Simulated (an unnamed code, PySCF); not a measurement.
C₄H₈BN, SMILES CB1C=N[C@H]1C. Atoms are numbered in the order given.

```xyz
14

C      1.9630    -0.4665    -0.5037
B      0.7645     0.0361     0.3654
C      0.3020     1.4381     0.7757
N     -0.8376     1.1286     0.2266
C     -0.7754    -0.3661     0.3501
C     -1.4220    -1.1447    -0.7700
H      1.6744    -0.4169    -1.5688
H      2.8852     0.1185    -0.3781
H      2.1791    -1.5273    -0.2968
H      0.6040     2.4746     0.9681
H     -1.1967    -0.6334     1.3287
H     -1.2836    -2.2254    -0.6133
H     -0.9878    -0.8900    -1.7488
H     -2.5044    -0.9469    -0.8225
```
Charge 0, spin multiplicity 1.

Coordinates come from a PBE0-D3(BJ)/def2-SVP optimisation. The structure was generated by enumeration; whether it is a known compound was not checked.

Two levels are set side by side: PBE-D3(BJ)/def2-SVP (unnamed code) and PBE0-D3(BJ)/def2-SVP (unnamed code). Each level has its own optimised geometry; the coordinates shown are those of the second. Frequencies come from the Hessian of PySCF at each geometry. Differences are taken from unrounded values.

| quantity | PBE0-D3(BJ) |
|---|---|
| mean bond length (Å) | 1.272 |
| bond C1–B2 (Å) | 1.563 |
| bond B2–C3 (Å) | 1.532 |
| bond B2–C5 (Å) | 1.592 |
| bond C3–N4 (Å) | 1.302 |
| bond N4–C5 (Å) | 1.501 |
| bond C5–C6 (Å) | 1.510 |
| bond C1–H7 (Å) | 1.105 |
| bond C1–H8 (Å) | 1.099 |
| bond C1–H9 (Å) | 1.102 |
| bond C3–H10 (Å) | 1.097 |
| bond C5–H11 (Å) | 1.098 |
| bond C6–H12 (Å) | 1.101 |
| bond C6–H13 (Å) | 1.101 |
| bond C6–H14 (Å) | 1.102 |
| highest harmonic wavenumber (cm⁻¹) | 3186 |
| mean harmonic wavenumber (cm⁻¹) | 1413 |
| zero-point energy (kcal/mol) | 72.74 |

Question: What does PBE-D3(BJ) give, and how far is it from PBE0-D3(BJ)? (Estimate from the structure and the level; the computed values follow.)

Answer: 
```csv
quantity,PBE-D3(BJ),PBE-D3(BJ) minus PBE0-D3(BJ)
mean bond length (Å),1.281,0.009
bond C1–B2 (Å),1.570,0.006
bond B2–C3 (Å),1.538,0.005
bond B2–C5 (Å),1.601,0.010
bond C3–N4 (Å),1.318,0.016
bond N4–C5 (Å),1.519,0.018
bond C5–C6 (Å),1.517,0.007
bond C1–H7 (Å),1.112,0.008
bond C1–H8 (Å),1.107,0.008
bond C1–H9 (Å),1.112,0.009
bond C3–H10 (Å),1.105,0.008
bond C5–H11 (Å),1.106,0.008
bond C6–H12 (Å),1.109,0.008
bond C6–H13 (Å),1.109,0.008
bond C6–H14 (Å),1.110,0.008
highest harmonic wavenumber (cm⁻¹),3089,-97
mean harmonic wavenumber (cm⁻¹),1365,-48
zero-point energy (kcal/mol),70.25,-2.49
```

GGA bonds tend to be longer and softer than those of functionals with exact exchange. Differences between two approximate levels are no errors against the true value.
